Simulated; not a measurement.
Reactions of `[NH2][Al]([NH2])[F]`.

Gas-phase electronic energies from the program, PBE0-D4/def2-TZVP geometries. CBS: MP2 limit from def2 TZ/QZ plus the TZ coupled-cluster correction, frozen cores. Small cases extrapolate CCSD(T) itself. Functionals use def2-TZVPP. def2 core potentials past Kr. For Ga, Ge, In outer-core shells are correlated without core-valence functions, which leaves a few kJ/mol of doubt a bond. Scalar relativity is left out up to krypton. Each species was taken in one conformer, which may not be the lowest. Close contacts that the SMILES don't draw, and that count in the energies: O···B 1.66 Å in `BC(C)(C)O`.

```csv
reaction,PBE0-D4 (kJ/mol),ωB97X-V (kJ/mol),CCSD(T)/CBS(def2) (kJ/mol)
`[NH2][Al]([NH2])[F]` + HCl → `[NH2][Al]([F])[Cl]` + NH₃,-79,-77,-76
`[NH2][Al]([NH2])[F]` + `C#CB(F)F` → `C#[C][Al]([NH2])[F]` + `NB(F)F`,-54,-52,-50
`[NH2][Al]([NH2])[F]` + `[SiH3][NH][AlH][Cl]` → `[NH2][Al]([F])[NH][SiH3]` + `[NH2][AlH][Cl]`,-7,-7,-6
`[NH2][Al]([NH2])[F]` + H₂O → `[NH2][Al]([NH2])[OH]` + H–F,55,58,56
`[NH2][Al]([NH2])[F]` + `N=C(N)S` → `[NH2][Al]([F])[SH]` + `N=C(N)N`,-48,-46,-39
`[NH2][Al]([NH2])[F]` + `BC(C)(C)O` → `[BH2][Al]([NH2])[NH2]` + `CC(C)(O)F`,247,242,255
`[NH2][Al]([NH2])[F]` + `OP[SiH2][SiH3]` → `[NH2][Al]([F])[PH]O` + `N[SiH2][SiH3]`,34,32,36
`[NH2][Al]([NH2])[F]` + `C#[C][GeH2][OH]` → `C#[C][Al]([NH2])[F]` + `[NH2][GeH2][OH]`,28,28,29
`[NH2][Al]([NH2])[F]` + `P[SiH2][GaH2]` → `[NH2][Al]([F])[PH2]` + `N[SiH2][GaH2]`,24,23,26
`[NH2][Al]([NH2])[F]` + `C[CH2][In]([F])[F]` → `C[CH2][Al]([NH2])[NH2]` + `[F][In]([F])[F]`,162,158,169
```

Largest T1 diagnostic: 0.018, for `[F][In]([F])[F]`.

Extrapolated directly: `[NH2][Al]([NH2])[F]` + H₂O → `[NH2][Al]([NH2])[OH]` + H–F.

Wall-clock times of runs on species here (2 to 14 atoms): PBE0-D4/def2-TZVPP single point (30 runs), 0.15 to 7.5 s each; PBE0-D4/def2-TZVP vibrational analysis (27 runs), 0.8 s to 3.2 min each. They ran on 2 to 4 threads of various AMD EPYC, Arm Neoverse and Intel Xeon processors (where recorded). Some hosts were shared, and the program was a development build.
